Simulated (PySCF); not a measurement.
The aim was a calculation of C$_{2}$H$_{9}$BO, singlet, at a GFN2-xTB geometry with CASSCF(6,8)/STO-3G run with PySCF.

The PySCF input:
```python
from pyscf import gto, scf, mcscf
import numpy

mol = gto.Mole()
mol.atom = '''
    B    -0.38951641    0.18300754    0.31977107
    H    -1.31194046    0.14607353    1.06109109
    C     1.03211998    0.53949961    1.00766988
    H     1.24757360   -0.07460530    1.88470320
    H     1.03614389    1.57095222    1.35059752
    H     1.87720620    0.43946483    0.32360502
    C    -0.65392244    0.91208447   -1.09423737
    H    -0.86884677    1.96744184   -0.94667683
    H    -1.50862483    0.49039239   -1.62091905
    H     0.20409887    0.86144324   -1.76733701
    O    -0.20781677   -1.47608313   -0.12908169
    H     0.33090313   -1.82377526    0.59021872
    H     0.33441745   -1.39326456   -0.92207953
'''
mol.basis = 'sto-3g'
mol.verbose = 4
mol.build()

mf = scf.RHF(mol)
mf.kernel()
mc = mcscf.CASSCF(mf, 8, 7)
mc.fix_spin_(ss=0.0)
mc.kernel()
occ = numpy.linalg.eigvalsh(mc.fcisolver.make_rdm1(mc.ci, mc.ncas, mc.nelecas))[::-1]
ss = mc.fcisolver.spin_square(mc.ci, mc.ncas, mc.nelecas)[0]
print('natural occupations', occ.round(4), ' <S^2>', round(ss, 4))
```

What the program printed (banner, timings and long lists left out):

```
ecp = {}

******** <class 'pyscf.scf.hf.RHF'> ********
method = RHF
initial guess = minao
damping factor = 0
level_shift factor = 0
DIIS = <class 'pyscf.scf.diis.CDIIS'>
diis_start_cycle = 1
diis_space = 8
diis_damp = 0
SCF conv_tol = 1e-09
SCF conv_tol_grad = None
SCF max_cycles = 50
direct_scf = True
direct_scf_tol = 1e-13
Set gradient conv threshold to 3.16228e-05
Initial guess from minao.
init E= -178.580616732218
  HOMO = -0.27662109828982  LUMO = 0.278353806583022  gap/eV = 15.10164
cycle= 1 E= -178.224786663219  delta_E= 0.356  |g|= 0.342  |ddm|= 3.78
  HOMO = -0.321462090045153  LUMO = 0.462499479775125  gap/eV = 21.33268
cycle= 2 E= -178.270174499753  delta_E= -0.0454  |g|= 0.0793  |ddm|= 0.554
  HOMO = -0.355643948640902  LUMO = 0.430561076294834  gap/eV = 21.39373
cycle= 3 E= -178.27285826409  delta_E= -0.00268  |g|= 0.0213  |ddm|= 0.13
  HOMO = -0.356303712716363  LUMO = 0.436100424680957  gap/eV = 21.56241
cycle= 4 E= -178.273085818978  delta_E= -0.000228  |g|= 0.00302  |ddm|= 0.0431
  HOMO = -0.355018252702568  LUMO = 0.437175762282364  gap/eV = 21.55670
cycle= 5 E= -178.273091806333  delta_E= -5.99e-06  |g|= 0.000794  |ddm|= 0.00661
  HOMO = -0.355333857266716  LUMO = 0.437137546155104  gap/eV = 21.56425
cycle= 6 E= -178.273092193069  delta_E= -3.87e-07  |g|= 0.000104  |ddm|= 0.00189
  HOMO = -0.35532253584196  LUMO = 0.43713384840577  gap/eV = 21.56384
cycle= 7 E= -178.273092199644  delta_E= -6.58e-09  |g|= 2.19e-05  |ddm|= 0.000242
  HOMO = -0.355323848173202  LUMO = 0.437140890610868  gap/eV = 21.56406
cycle= 8 E= -178.273092199918  delta_E= -2.74e-10  |g|= 3.89e-06  |ddm|= 4.84e-05
  HOMO = -0.355323942780419  LUMO = 0.437139880556268  gap/eV = 21.56404
Extra cycle  E= -178.273092199927  delta_E= -8.53e-12  |g|= 1.39e-06  |ddm|= 6.93e-06
converged SCF energy = -178.273092199927
Traceback (most recent call last):
  File "input.py", line 28, in <module>
  File "site-packages/pyscf/mcscf/mc1step.py", line 870, in kernel
  File "site-packages/pyscf/mcscf/casci.py", line 875, in check_sanity
  File "site-packages/pyscf/mcscf/casci.py", line 825, in ncore
AssertionError
```

Why isn't this the intended calculation, and what should change?

The active electrons leave an odd number for the core. The run stops with an error: `AssertionError`. Mend: 6 active electrons.
```diff
 mf.kernel()
-mc = mcscf.CASSCF(mf, 8, 7)
+mc = mcscf.CASSCF(mf, 8, 6)
 mc.fix_spin_(ss=0.0)
```
The mended run converges to -178.31955 Eh.
